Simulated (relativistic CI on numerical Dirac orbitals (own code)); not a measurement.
## Sensitivity of the levels of Sg⁷⁰⁺ to α and to the nuclear radius

Computed by Dirac-Coulomb-Breit CI, orbitals from a KLI potential per configuration, derivatives by finite differences, unscaled Slater integrals, QED left out (own radial code, finite nucleus).

Configurations in the expansion (outside the closed core [Ar] 3d10): 4s²4p⁶, 4s²4p⁵4d, 4s²4p⁵4f, 4s4p⁶4d, 4s4p⁶4f, 4p⁶4d², 4p⁵4d³, 4p⁵4d²4f. Double excitations out of closed p, d and f shells are left out; levels of such configurations are missing from the list, as are those of other unlisted configurations, and high levels can miss mixing partners.

With x = (α/α₀)² − 1 an excitation energy changes as ω = ω₀ + qx; K = 2q/ω₀ is the relative enhancement. Terms are leading LS components, so labels can repeat. The field-shift factor is F = δν/δ⟨r²⟩ for the transition from the lowest level.

Lowest level 4s²4p⁶ ¹S0.

```tsv
Level	ω₀ (cm⁻¹)	q (cm⁻¹)	F (GHz/fm²)
4s²4p⁵4d ³P°0	2169555	204000	227
4s²4p⁵4d ³P°1	2253198	218200	233
4s²4p⁵4d ³F°3	2270507	204400	220
4s²4p⁵4d ³D°2	2291713	206400	229
4s²4p⁵4d ³F°4	3232404	1.266e+06	408
4s²4p⁵4d ¹D°2	3267223	1.268e+06	423
4s²4p⁵4d ³D°3	3337926	1.268e+06	428
4s²4p⁵4d ¹P°1	3577230	1.293e+06	398
4s²4p⁵4f ³D1	5837564	1.31e+06	553
4s²4p⁵4f ³G4	5910169	1.287e+06	727
4s²4p⁵4f ³D2	5918417	1.312e+06	645
4s²4p⁵4f ³F3	5956810	1.292e+06	724
4s²4p⁵4f ³G5	6197908	1.586e+06	795
4s²4p⁵4f ¹F3	6241870	1.599e+06	746
4s²4p⁵4f ³F4	6290144	1.592e+06	799
4s²4p⁵4f ¹D2	6295225	1.595e+06	757
4s²4p⁵4d ³F°2	7649785	8.909e+06	-10900
4s²4p⁵4d ³D°1	7904733	8.898e+06	-10800
4s²4p⁵4d ³P°2	8672986	9.983e+06	-10700
4s²4p⁵4d ³F°3	8707049	9.979e+06	-10700
4s4p⁶4d ³D1	9491531	9.357e+06	-59900
4s4p⁶4d ³D2	9539998	9.378e+06	-59900
4s4p⁶4d ³D3	10482187	1.043e+07	-59100
```

At this charge energies of transitions that change n are usually good to better than 1 %, and those within a shell (Δn = 0) to a few per cent.

Q: Which transition from the lowest level has the largest |K|?

A: 4s²4p⁵4d ³F°2 at 7649785 cm⁻¹, K = 2.33.
